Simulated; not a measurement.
Cu+, 28 electrons, occupied as [Ar] 3d10 (the NIST ground configuration).

All-electron calculation, scalar-relativistic Kohn-Sham, SOGGA, spin-unpolarised, spherical densities, point nucleus. Program: a radial shooting solver on a logarithmic mesh with Libxc functionals.

Energy parts (hartree):
| part | energy |
|---|---|
| total | -1652.98525 |
| kinetic | 1677.54916 |
| electron-nucleus | -3973.46365 |
| Hartree | 708.72167 |
| exchange-correlation | -65.79243 |

Orbitals (lengths in bohr, moments of r in powers of bohr; <r^-3> diverges for s and p1/2; r(max) is where P^2 peaks):
| orbital | occ. | eigenvalue (hartree) | <r^4> | r(max) | <1/r> | <r^-3> |
|---|---|---|---|---|---|---|
| 1s | 2 | -325.2784 | 0.00003446 | 0.03413 | 29.14 | - |
| 2s | 2 | -39.30603 | 0.007427 | 0.1967 | 6.324 | - |
| 2p | 6 | -33.97736 | 0.005535 | 0.1582 | 6.208 | 705.4 |
| 3s | 2 | -4.51616 | 0.5691 | 0.6140 | 1.993 | - |
| 3p | 6 | -2.95863 | 0.8007 | 0.6201 | 1.839 | 89.28 |
| 3d | 10 | -0.49650 | 6.372 | 0.6035 | 1.383 | 7.599 |
| 4s | 0 | -0.42854 | 101.4 | 2.126 | 0.4986 | - |
| 4p | 0 | -0.23246 | 344.0 | 2.812 | 0.3665 | 3.154 |

The highest occupied level is 3d at -13.511 eV. Summed over all electrons, <r^2> = 19.82 bohr^2, which gives a Langevin (diamagnetic) susceptibility term of -15.7 x 10^-6 cm^3/mol. The density falls to 0.001 e/bohr^3 at r = 3.32 bohr.

The run behind this needed 0.14 s of wall time on one thread (processor not recorded).
